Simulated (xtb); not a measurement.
Input for xtb:
```
$ xtb mol.xyz --gfn 2 --uhf 1 --hess --json

# file mol.xyz
16

O     -2.30991040     0.16261397     0.32350552
C     -1.11853851     0.07874331     0.15665256
C     -0.19376152     1.26653046     0.28011446
C      1.06928310     1.12646069    -0.57215067
C      1.78605069    -0.12573509    -0.25013838
C      1.01961696    -1.27351588     0.27959790
C     -0.43509445    -1.22226002    -0.19204248
H     -0.74557191     2.17538625     0.03401302
H      0.08950526     1.33091202     1.33516272
H      1.72187303     1.99176583    -0.42130000
H      0.77448763     1.14772450    -1.63394651
H      2.84732669    -0.20044721    -0.39877126
H      1.48075649    -2.21722578    -0.02723183
H      1.02631754    -1.27449828     1.38174174
H     -1.01805368    -2.05122986     0.21298471
H     -0.46269552    -1.30464002    -1.28289701
```

What partial charges in atom order does GFN2-xTB run with xtb 6.7.1 give?

O1 -0.37, C2 0.24, C3 -0.08, C4 -0.05, C5 -0.08, C6 -0.05, C7 -0.08, H8 0.06, H9 0.07, H10 0.05, H11 0.05, H12 0.03, H13 0.05, H14 0.05, H15 0.06, H16 0.07

Predict the dipole moment from GFN2-xTB.

3.11 D

What harmonic frequencies (imaginary ones negative) does GFN2-xTB give?

39, 163, 217, 313, 394, 424, 481, 555, 576, 776, 817, 880, 943, 959, 964, 1018, 1064, 1086, 1117, 1120, 1185, 1199, 1213, 1270, 1294, 1311, 1330, 1343, 1440, 1443, 1466, 1466, 1766, 2821, 2821, 2945, 2946, 2951, 2954, 2994, 2995, 3131 cm⁻¹
